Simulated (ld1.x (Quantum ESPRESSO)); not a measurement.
**Logarithmic derivatives: rubidium, PAW**

```
Element                 : Rb
Generator               : ld1.x (Quantum ESPRESSO) 7.5
Type                    : PAW
Functional              : PBE
Relativity              : fully relativistic
Frozen core             : [Ar] 3d10
Valence charge          : 9
Reference configuration : 4s2 4p6 4d0 5s0.5 5p0.5
Partial waves           : 4s (bound): rcut 2.10, rcutus 2.40 bohr; 5s (bound): rcut 2.10, rcutus 2.40 bohr; 4p (bound): rcut 2.75, rcutus 3.25 bohr; 5p (bound): rcut 2.75, rcutus 3.25 bohr; 4d (bound, empty): rcut 0.45, rcutus 0.60 bohr; 4d channel at 2.35 Ry: rcut 0.45, rcutus 0.60 bohr
Local potential         : all-electron potential smoothed inside 1.65 bohr (lloc = -1)
Core correction         : Bessel-smoothed model core inside 0.50 bohr
Augmentation charge     : PSQ, inside the norm-conserving radii
```

Open shells are filled in proportion to 2j + 1 (rel_dist='average').

The phase is arctan(r·u′/u) with u = r·R(r), unwrapped; energies in Ry, scanned from -4 to 5 Ry. A pole is an energy at which the radial function vanishes at the test radius. The pseudo phase is shifted by a multiple of π to meet the all-electron one at the reference energy, and phase errors are pseudo minus all-electron; the curves can meet again beyond the range given. Levels narrower than the energy grid can be missing from the lists of poles.

```tsv
channel	radius (bohr)	reference energy (Ry)	poles, all-electron	poles, pseudo	unbroken range about the reference energy with phases within 0.05 rad	phase error 1 Ry above the reference energy (rad)
s	3.56	-0.19	-2.38, 1.44	-2.38, 1.45	below 3.4	+0.000
p1/2	3.56	-0.08	-1.21, 2.19	-1.19, -0.93, 1.20	-0.7 to 0.2	-0.333
p3/2	3.56	-0.08	-1.13, 2.26	-0.97, 1.23	-0.7 to 0.2	-0.369
d3/2	3.56	-0.02	0.59, 3.78	0.59, 3.78	the whole range	+0.000
d5/2	3.56	-0.02	0.60, 3.80	0.60, 3.80	the whole range	+0.000
```

The ghost test of this file was not conclusive. The 4d radius (0.60 bohr) lies inside the outermost node of the all-electron wave (0.70 bohr), which a nodeless pseudo-wave cannot match soundly.

Phases in the p1/2 channel:

```json
{"E (Ry)": "-4.00", "all-electron": "1.423", "pseudo": "4.569"}
{"E (Ry)": "-3.76", "all-electron": "1.417", "pseudo": "4.564"}
{"E (Ry)": "-3.52", "all-electron": "1.411", "pseudo": "4.559"}
{"E (Ry)": "-3.28", "all-electron": "1.405", "pseudo": "4.553"}
{"E (Ry)": "-3.04", "all-electron": "1.397", "pseudo": "4.547"}
{"E (Ry)": "-2.80", "all-electron": "1.388", "pseudo": "4.540"}
{"E (Ry)": "-2.56", "all-electron": "1.377", "pseudo": "4.531"}
{"E (Ry)": "-2.32", "all-electron": "1.363", "pseudo": "4.520"}
{"E (Ry)": "-2.08", "all-electron": "1.344", "pseudo": "4.506"}
{"E (Ry)": "-1.84", "all-electron": "1.315", "pseudo": "4.485"}
{"E (Ry)": "-1.60", "all-electron": "1.254", "pseudo": "4.440"}
{"E (Ry)": "-1.36", "all-electron": "0.711", "pseudo": "4.026"}
{"E (Ry)": "-1.12", "all-electron": "-1.683", "pseudo": "1.522"}
{"E (Ry)": "-0.88", "all-electron": "-1.787", "pseudo": "-2.074"}
{"E (Ry)": "-0.64", "all-electron": "-1.849", "pseudo": "-1.894"}
{"E (Ry)": "-0.40", "all-electron": "-1.915", "pseudo": "-1.930"}
{"E (Ry)": "-0.16", "all-electron": "-2.012", "pseudo": "-2.013"}
{"E (Ry)": "0.08", "all-electron": "-2.181", "pseudo": "-2.192"}
{"E (Ry)": "0.32", "all-electron": "-2.555", "pseudo": "-2.742"}
{"E (Ry)": "0.56", "all-electron": "-3.362", "pseudo": "-3.967"}
{"E (Ry)": "0.80", "all-electron": "-4.062", "pseudo": "-4.471"}
{"E (Ry)": "1.04", "all-electron": "-4.362", "pseudo": "-4.647"}
{"E (Ry)": "1.28", "all-electron": "-4.505", "pseudo": "-4.740"}
{"E (Ry)": "1.52", "all-electron": "-4.588", "pseudo": "-4.804"}
{"E (Ry)": "1.76", "all-electron": "-4.644", "pseudo": "-4.860"}
{"E (Ry)": "2.00", "all-electron": "-4.685", "pseudo": "-4.915"}
{"E (Ry)": "2.24", "all-electron": "-4.719", "pseudo": "-4.978"}
{"E (Ry)": "2.48", "all-electron": "-4.750", "pseudo": "-5.058"}
{"E (Ry)": "2.72", "all-electron": "-4.779", "pseudo": "-5.175"}
{"E (Ry)": "2.96", "all-electron": "-4.810", "pseudo": "-5.365"}
{"E (Ry)": "3.20", "all-electron": "-4.845", "pseudo": "-5.710"}
{"E (Ry)": "3.44", "all-electron": "-4.889", "pseudo": "-6.289"}
{"E (Ry)": "3.68", "all-electron": "-4.952", "pseudo": "-6.866"}
{"E (Ry)": "3.92", "all-electron": "-5.054", "pseudo": "-7.209"}
{"E (Ry)": "4.16", "all-electron": "-5.261", "pseudo": "-7.396"}
{"E (Ry)": "4.40", "all-electron": "-5.822", "pseudo": "-7.506"}
{"E (Ry)": "4.64", "all-electron": "-6.865", "pseudo": "-7.579"}
{"E (Ry)": "4.88", "all-electron": "-7.364", "pseudo": "-7.630"}
```

Run time: the run behind this took 4.5 s on one thread (processor not recorded).
